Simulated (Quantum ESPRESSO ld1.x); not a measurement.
Neutral uranium, 92 electrons, occupied as [Rn] 5f3 6d1 7s2. Method: Dirac Kohn-Sham, BLYP, spin-unpolarised, spherical densities, point nucleus; open shells are shared between the two j in proportion to 2j + 1; speed of light set to 205.554 atomic units (1.5 times the physical value, a model run); computed with ld1.x of Quantum ESPRESSO 7.5.

Unscreened Slater integrals over Kohn-Sham orbitals (cm^-1). Large and small components are both included.

integral          value
F0(6d5/2,6d5/2)   63609
F2(6d5/2,6d5/2)   32435
F4(6d5/2,6d5/2)   21165
F0(6d5/2,6d3/2)   64483
F2(6d5/2,6d3/2)   32913
G2(6d5/2,6d3/2)   32897
G4(6d5/2,6d3/2)   21485
F0(6d5/2,7s1/2)   50532
G2(6d5/2,7s1/2)   17111
F0(6d5/2,5f7/2)   80482
F2(6d5/2,5f7/2)   25496
F4(6d5/2,5f7/2)   13484
G1(6d5/2,5f7/2)   15533
G3(6d5/2,5f7/2)   11286
G5(6d5/2,5f7/2)  8402.0
F0(6d3/2,6d3/2)   65395
F2(6d3/2,6d3/2)   33440
F0(6d3/2,7s1/2)   50912
G2(6d3/2,7s1/2)   16479
F0(6d3/2,5f7/2)   82338
F2(6d3/2,5f7/2)   26706
G3(6d3/2,5f7/2)   12079
G5(6d3/2,5f7/2)  8978.7
F0(7s1/2,7s1/2)   44526
F0(7s1/2,5f7/2)   56835
G3(7s1/2,5f7/2)  2912.8
F0(5f7/2,5f7/2)  145270
F2(5f7/2,5f7/2)   71322
F4(5f7/2,5f7/2)   46178
F6(5f7/2,5f7/2)   33750

The run behind this took 2.2 s of wall time on one thread (processor not recorded).
